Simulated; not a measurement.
All-electron atom: Mc I in [Rn] 5f14 6d10 7s2 7p3 (a chosen configuration; the ground configuration is not known). Method: scalar-relativistic Kohn-Sham, PBEsol, spin-polarised, spherical densities, finite nucleus; open shells are filled with parallel spins first; Fermi nuclear charge, rms radius 6.1 fm (estimated from 0.836 A^(1/3) + 0.57 fm); hard spherical wall at 10 bohr; computed with a radial shooting solver on a logarithmic mesh with Libxc functionals.

Normalised radial functions P(r) = r R(r), r in bohr:

r,6p up
0.0007279,0.0046
0.0008206,0.0055
0.0009327,0.0066
0.00106,0.0080
0.001205,0.0097
0.001369,0.0117
0.001556,0.0142
0.001769,0.0171
0.00201,0.0206
0.002285,0.0248
0.002576,0.0295
0.002928,0.0354
0.003328,0.0424
0.003782,0.0506
0.004299,0.0603
0.004886,0.0715
0.005553,0.0844
0.006311,0.0992
0.007116,0.1147
0.008088,0.1329
0.009192,0.1527
0.01045,0.1737
0.01187,0.1950
0.0135,0.2157
0.01534,0.2343
0.01743,0.2486
0.01981,0.2564
0.02234,0.2551
0.02539,0.2417
0.02886,0.2130
0.0328,0.1668
0.03728,0.1022
0.04237,0.0207
0.04815,-0.0731
0.05473,-0.1705
0.0622,-0.2590
0.07013,-0.3196
0.07971,-0.3447
0.09059,-0.3148
0.103,-0.2231
0.117,-0.0747
0.133,0.1091
0.1512,0.2919
0.1718,0.4269
0.1953,0.4689
0.2202,0.3974
0.2502,0.2032
0.2844,-0.0764
0.3232,-0.3708
0.3674,-0.5925
0.4175,-0.6641
0.4745,-0.5453
0.5393,-0.2500
0.613,0.1563
0.6911,0.5539
0.7855,0.9071
0.8928,1.1223
1.015,1.1758
1.153,1.0862
1.311,0.9008
1.49,0.6767
1.693,0.4619
1.909,0.2960
2.17,0.1673
2.466,0.0852
2.803,0.0387
3.185,0.0156
3.62,0.0054
4.115,0.0016
4.677,0.0004
5.315,0.0001
5.993,0.0000
6.811,0.0000
7.741,0.0000
8.799,0.0000
10,0.0000

6p up: eigenvalue -85.674 eV, 4 radial nodes at r = 0.0436, 0.123, 0.275, 0.585 bohr, <r> = 1.08 bohr, 90 % of the charge inside 1.53 bohr.

The calculation behind this took 0.76 s on one thread (processor not recorded).
